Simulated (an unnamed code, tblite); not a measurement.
Cost and result up the ladder for Mg₅S₄I₂ (11 atoms). Charge 0, multiplicity 1. Geometry: PBE-D4/def2-SVP.

```xyz
11

Mg   -0.244    0.430   -2.396
Mg    1.418   -1.993   -0.019
Mg    1.913    0.962   -0.358
Mg   -1.612    1.695    0.239
Mg   -0.165   -0.415    2.308
S     1.767   -0.852   -2.104
S     0.222    2.477   -1.162
S     2.176   -0.371    1.632
S    -1.889    1.125    2.468
I    -2.871    0.043   -1.845
I    -0.715   -3.100    1.237
```

The unnamed code on 2 threads of AMD EPYC 7R13 on a shared host and a share (18 GiB) of an NVIDIA H100 80GB HBM3; xTB runs through tblite. Times are rough, summed over both states, and most runs start from the orbitals of an earlier one. ωB97X-V/def2-TZVP serves as the yardstick here, not as an exact answer. The other state is a doublet.

In the def2 sets I takes a core potential; there is no spin–orbit coupling. The xTB rows come from tblite. Single mean-field runs in def2-TZVP are fitted with def2-universal-jkfit. HOMO above LUMO, or a gap near zero within one spin, warns that the state may not be the lowest or that an electron is smeared out.

Raw xTB energies of ions are shifted by several eV.

```csv
level,functions,wall time,vertical IE (eV),difference from ωB97X-V/def2-TZVP (eV),remarks
GFN1-xTB,74,–,12.43,4.53,–
GFN2-xTB,99,–,12.58,4.68,–
PBE0-D4/def2-TZVP (with forces),408,18 s,7.82,-0.08,–
PBE-D4/def2-TZVP (with forces),408,20 s,7.61,-0.28,gap within one spin near zero (+1 doublet)
ωB97X-V/def2-TZVP,408,23 s,7.90,0.00,–
```
